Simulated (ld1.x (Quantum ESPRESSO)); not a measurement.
Pseudopotential generation for Fr (Z = 87): TM, PBE, scalar-relativistic.

francium, norm-conserving Troullier–Martins (Kleinman–Bylander form), made with ld1.x (Quantum ESPRESSO) 7.5 (PBE, scalar-relativistic). Core [Xe] 4f14 5d10 6s2, reference 6p6 6d0 7s0 7p0 (charge +1). Waves: 6p (bound): rc 3.40 bohr; 6d (bound, empty): rc 4.20 bohr; 7s (bound, empty): rc 3.75 bohr. Local part: the s channel. Core correction: none.

All-electron outer shells of the reference configuration (PBE, scalar-relativistic, ld1.x):

```
shell  level (eV)  outermost node (bohr)  outermost maximum (bohr)
   6s      -33.74                   0.88                      1.58
   6p      -17.41                   1.01                      1.93
   7s       -5.94                   2.10                      4.14
   6d       -4.06                   1.28                      3.27
   7p       -3.34                   2.70                      5.52
```

Estimate the cutoffs (Ry, on a coarse ladder) from which the occupation-weighted sum of valence levels, in a spherical-Bessel basis at the reference potential, stays within 10 and 1 mRy of its value at 400 Ry.

6 Ry and 12 Ry.

What does a ghost test show?

No extra level below or beside the all-electron valence levels (p, d, s, f tested).

Tests: 6p6 6d0 7s1 7p0; 6p6 6d0 7s0.5 7p0; 6p6 6d0 7s0 7p1; 6p5 6d0 7s1 7p0; 6p6 6d0.5 7s0.5 7p0; 6p6 6d1 7s0 7p0. Which has the largest error in its energy relative to the reference configuration, and how large is it?

6p5 6d0 7s1 7p0, with -159 meV (all-electron minus pseudo) on +12.24 eV.

The calculation behind this took 2.8 s on one thread (processor not recorded).
